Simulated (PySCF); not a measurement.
Spectrum to structure. The calculation used TDDFT wB97X-D/def2-SVPD, vertical, gas phase, core orbitals frozen in the response (PySCF). Geometries: PBE0-D3(BJ)/def2-SVP, one conformer each.

| state | E (eV) | f | main configurations (H = HOMO, L = LUMO) |
| --- | --- | --- | --- |
| S1 | 5.81 | 0.0005 | H→L (73%), H→L+1 (21%) |
| S2 | 7.58 | 0.057 | H-1→L (42%), H→L+1 (29%), H→L (8%) |
| S3 | 7.86 | 0.019 | H-1→L+1 (49%), H-1→L+2 (23%), H-1→L (17%) |
| S4 | 7.95 | 0.182 | H→L+1 (28%), H-1→L (23%), H-1→L+1 (20%) |
| S5 | 8.70 | 0.026 | H→L+3 (51%), H→L+2 (21%) |
| S6 | 8.75 | 0.026 | H→L+4 (64%), H→L+2 (8%) |

Question: Which candidate is it?
A. `FCC1=CCO[C@H]1F`
B. `C=C1C[C@@H]1OC(F)F`
C. `CC[C@@H](F)C(N)=O`

Answer: C. Its S1, at 5.81 eV, is the lowest among the candidates; the nearest of the others has S1 at 6.23 eV. S1 is HOMO→LUMO (73%), HOMO→LUMO+1 (21%). Löwdin shares by element: HOMO oxygen 64%, carbon 20% or more, nitrogen 6%; LUMO carbon 38% or more, oxygen 19%, nitrogen 13% (atoms not listed hold the other 30%). At the same level the other candidates give, for their lowest levels:
- `FCC1=CCO[C@H]1F`: 7.03 eV (f 0.298); 7.53 eV (f 0.059); 7.76 eV (f 0.007); 8.04 eV (f 0.009); 8.36 eV (f 0.006); T1 4.45 eV; HOMO -9.67, LUMO 1.43 eV
- `C=C1C[C@@H]1OC(F)F`: 6.23 eV (f 0.001); 7.06 eV (f 0.275); 7.32 eV (f 0.144); 7.96 eV (f 0.037); 8.41 eV (f 0.024); T1 4.30 eV; HOMO -9.80, LUMO 1.22 eV

The values belong to the conformer `[CH3:1][CH2:2][C@@H:3]([F:4])[C:5]([NH2:6])=[O:7]`: C1–C2–C3–F4 61°, C2–C3–C5–N6 -122°, H–N6–C5–C3 -1°, H–N6–C5–C3 180°.
Triplets come from the Tamm–Dancoff approximation.

Time and hardware: 3 timed runs behind this (TDDFT wB97X-D/def2-SVPD; inputs of 14 to 15 atoms) took 86 s to 2.9 min of wall time each, on one thread (processor not recorded).
